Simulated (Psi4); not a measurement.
Relaxed torsion scan: SMILES c1oc(cc1)-c1ccc(-c2occc2)o1 (C12H8O3). Scanned: dihedral O3–C4–C5–O14; all other coordinates were relaxed at GFN2-xTB. Points at φ and −φ are mirror images.

Geometry of the scan point at 45° (Å):
```
23

C      4.1100    -0.9289    -1.1047
C      4.6004    -0.1348    -0.1135
O      3.6043     0.4043     0.6029
C      2.4428    -0.0290     0.0632
C      1.1828     0.3288     0.6707
C      0.0459    -0.4222     0.8435
C     -0.9145     0.4369     1.4077
C     -0.3071     1.6653     1.5263
C     -0.8027     2.9122     2.0334
C     -0.1937     4.1370     2.1602
C     -1.1615     4.9974     2.7222
C     -2.2810     4.2422     2.8956
O     -2.0766     2.9799     2.4828
O      0.9613     1.6032     1.0684
C      2.7036    -0.8729    -0.9865
H      4.6745    -1.4835    -1.8257
H      5.6021     0.1163     0.1739
H     -0.0685    -1.4614     0.6140
H     -1.9180     0.1980     1.6925
H      0.8126     4.3749     1.8848
H     -1.0401     6.0334     2.9632
H     -3.2506     4.4766     3.2877
H      1.9799    -1.3658    -1.6017
```

Calculation: PBE-D3(BJ)/def2-SVP // GFN2-xTB run with Psi4.

Scanned values (°): -165, -150, -135, -120, -105, -90, -75, -60, -45, -30, -15, 0, 15, 30, 45, 60, 75, 90, 105, 120, 135, 150, 165, 180.

Locate the minima and the barriers on this grid.

Lower than their neighbours: 0° (1.7 kcal/mol), 180° (0.0 kcal/mol). Higher than their neighbours: -90° (6.6 kcal/mol), 90° (6.6 kcal/mol). The whole profile spans 6.6 kcal/mol.
